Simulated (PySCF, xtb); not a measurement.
C2H6F2Si, SMILES F[C@H](C)[SiH2]F. The values are those of a single conformer.

Harmonic wavenumbers (cm⁻¹) from xtb with GFN2-xTB at its own minimum, in rising order: 38, 144, 198, 247, 285, 415, 518, 573, 665, 717, 744, 831, 909, 999, 1067, 1120, 1250, 1285, 1403, 1480, 1499, 2343, 2379, 2899, 3029, 3042, 3051.

Q: What does ωB97X-D3(BJ)/def2-SVP in PySCF give at its own minimum? (The exact figures need the calculation; the answer reports its results.)

A: 71, 139, 212, 280, 287, 425, 590, 717, 760, 874, 909, 946, 964, 1013, 1112, 1151, 1299, 1349, 1407, 1463, 1488, 2275, 2295, 3066, 3077, 3163, 3170. Paired by order, the mean absolute difference is 64 cm⁻¹ and the zero-point energies are 47.4 and 49.3 kcal/mol.
